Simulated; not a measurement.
Values are calculated unless marked as measured or tabulated.
Question: All-electron atom: Bk XXV in [Xe] 4f14 5d5 (the NIST ground configuration). Level of theory: Dirac Kohn-Sham, relativistic LDA (MacDonald-Vosko exchange, VWN5 correlation), spin-unpolarised, spherical densities, finite nucleus; open shells fill j = l - 1/2 first; Fermi nuclear charge, rms radius 5.82 fm (estimated from 0.836 A^(1/3) + 0.57 fm) (a radial shooting solver on a logarithmic mesh with Libxc functionals). Some entries of the table are withheld. Estimate them.

orbital,occ.,eigenvalue (eV),<r> (bohr),<r^2> (bohr^2)
1s1/2,2,-131229.1,0.01267,0.0002273
2s1/2,2,-25519.78,0.05229,0.003314
2p1/2,2,-24711.38,(1),0.002253
2p3/2,4,-19798.43,(2),0.003408
3s1/2,2,-6994.136,0.1363,0.02143
3p1/2,2,(3),0.1275,0.01911
3p3/2,4,(4),0.1469,0.02512
3d3/2,4,-4872.934,0.1262,0.01868
3d5/2,6,-4645.011,0.1318,0.02027
4s1/2,2,-2258.366,0.2938,0.09760
4p1/2,2,-2084.609,0.2908,0.09641
4p3/2,4,-1773.206,0.3279,0.1221
4d3/2,4,-1496.622,0.3215,0.1190
4d5/2,6,-1439.710,0.3322,0.1268
4f5/2,6,-1074.264,0.3145,0.1148
4f7/2,8,-1058.495,0.3195,0.1183
5s1/2,2,-928.2460,0.5823,0.3782
5p1/2,2,-854.9056,0.5958,0.3973
5p3/2,4,-765.7537,0.6582,0.4840
5d3/2,4,-652.8973,0.6924,0.5390
5d5/2,1,-637.4250,0.7095,0.5657

Answer: 
(1) 2p1/2 <r> (bohr): 0.04200
(2) 2p3/2 <r> (bohr): 0.05287
(3) 3p1/2 eigenvalue (eV): -6618.506
(4) 3p3/2 eigenvalue (eV): -5467.665

The run behind this took 0.14 s of wall time on one thread (processor not recorded).
